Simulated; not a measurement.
Reactions of C4H8S (`C=C(C)SC`).

Gas-phase electronic energies from the program, PBE0-D4/def2-TZVP geometries. CCSD(T)/CBS is the MP2 limit (def2-TZVPP, def2-QZVPP) plus CCSD(T) − MP2 in def2-TZVPP, frozen cores. This one scheme is used for every species, atoms too. For atomizations the MP2-based limit and the directly extrapolated one differ by several kJ/mol either way, and by 10 to 25 for some Ge, Se and Sn compounds, so smaller differences from it don't rank the levels. Functionals use def2-TZVPP. Open shells (•) are unrestricted, without spin–orbit coupling. Spin–orbit coupling would lower the free atoms: a little for C, S. Bonds to Se are less sure, by a few kJ/mol each and by 10 to 20 or more in all where they break to atoms, as the def2 sets lack core-valence functions. Scalar relativity is left out up to krypton. One conformer a species, not always the lowest.

```tsv
reaction	ωB97X-V (eV)	ωB97M-V (eV)	CCSD(T)/CBS(def2) (eV)
`C=C(C)SC` → `C=CCCS`	0.11	0.11	0.10
`C=C(C)SC` → `C1CCSC1`	-0.85	-0.77	-0.75
`C=C(C)SC` + H₂Se → `C=C(C)[SeH]` + CH₃SH	0.08	0.08	0.06
`C=C(C)SC` → `C=C(C)CS`	-0.07	-0.07	-0.07
`C=C(C)SC` → 4 C• + 8 H• + S•	52.72	52.85	52.62
```

Largest T1 diagnostic: 0.011, for `C=C(C)SC`.

Wall times of runs on species here (3 to 13 atoms): PBE0-D4/def2-TZVPP single point (7 runs), 0.35 to 3.6 s each; CCSD(T)/def2-TZVPP single point (7 runs), 1.4 s to 4.1 min each. They ran on 2 to 4 threads of various AMD EPYC, Arm Neoverse and Intel Xeon processors. The hosts were shared, and the program was a development build.
